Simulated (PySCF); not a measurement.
## Si2GeH8

The system: Si2GeH8, a small molecule; neutral, singlet. The structure, one conformer, was relaxed in the gas phase by PBE0-D3(BJ)/def2-SVP. No frequency run checks that it is a minimum.

SMILES: [SiH3][GeH2][SiH3]

| atom | x (Å) | y (Å) | z (Å) |
| --- | --- | --- | --- |
| Ge1 | -0.061 | 0.862 | 0.491 |
| Si2 | 0.986 | 0.564 | -1.629 |
| Si3 | -0.930 | -1.216 | 1.267 |
| H4 | -1.203 | 1.891 | 0.365 |
| H5 | 0.961 | 1.415 | 1.506 |
| H6 | 2.102 | -0.423 | -1.503 |
| H7 | 1.534 | 1.854 | -2.148 |
| H8 | -0.014 | 0.034 | -2.606 |
| H9 | -1.929 | -1.735 | 0.282 |
| H10 | -1.594 | -1.065 | 2.598 |
| H11 | 0.181 | -2.209 | 1.388 |

Shieldings: GIAO PBE0/pcSseg-2. Shifts are against computed references at the same level: H TMS (σ 31.24 ppm), Si TMS (σ 341.3 ppm). Core levels by delta-SCF with SCAN, pcX-2 on the ionised atom and pcseg-1 elsewhere, spin-free X2C (2p3/2 is the spin-free 2p value less a third of a first-order spin-orbit splitting); from the vacuum level, for chosen atoms.

(1) Give the NMR and core-level values of the distinct atoms.

(2) By CAM-B3LYP/def2-SVPD (TDDFT singlets, Tamm-Dancoff triplets, ionisation by delta-SCF), where does absorption start, and what does vertical ionisation take?

Results:

(1) 
```csv
atoms,bonded to,σ (ppm),δ (ppm),core level (eV)
Ge1,2 Si + 2 H,1707.1,-,-
Si2 Si3,1 Ge + 3 H,441.9,-100.7,2p3/2 106.55
H4 H5,1 Ge,27.77,3.47,-
H6 H7 H8,1 Si,27.48,3.76,-
H9 H10 H11,1 Si,27.48,3.76,-
```

Values are those of this one static structure, with the three H of a rotating XH3 group averaged; atoms that internal rotation interchanges would show their mean in an NMR spectrum.

(2) The lowest singlet lies at 6.96 eV (f 0.010), the strongest of the first 6 at 7.06 eV (f 0.402), the lowest triplet at 6.09 eV; vertical ionisation takes 9.85 eV.

Shieldings and excitations lack spin-orbit coupling, which matters at and next to atoms heavier than Zn.

Time and hardware: 3 timed runs behind this (inputs of 11 atoms) needed 4.6 to 39 s of wall time each, on one thread of Arm Neoverse V2. Among them: PBE0/pcSseg-2 NMR shielding, 38 s; TDDFT CAM-B3LYP/def2-SVPD, 39 s. Each time covers all that its run computed. The hosts were shared with other jobs, which can slow a run.
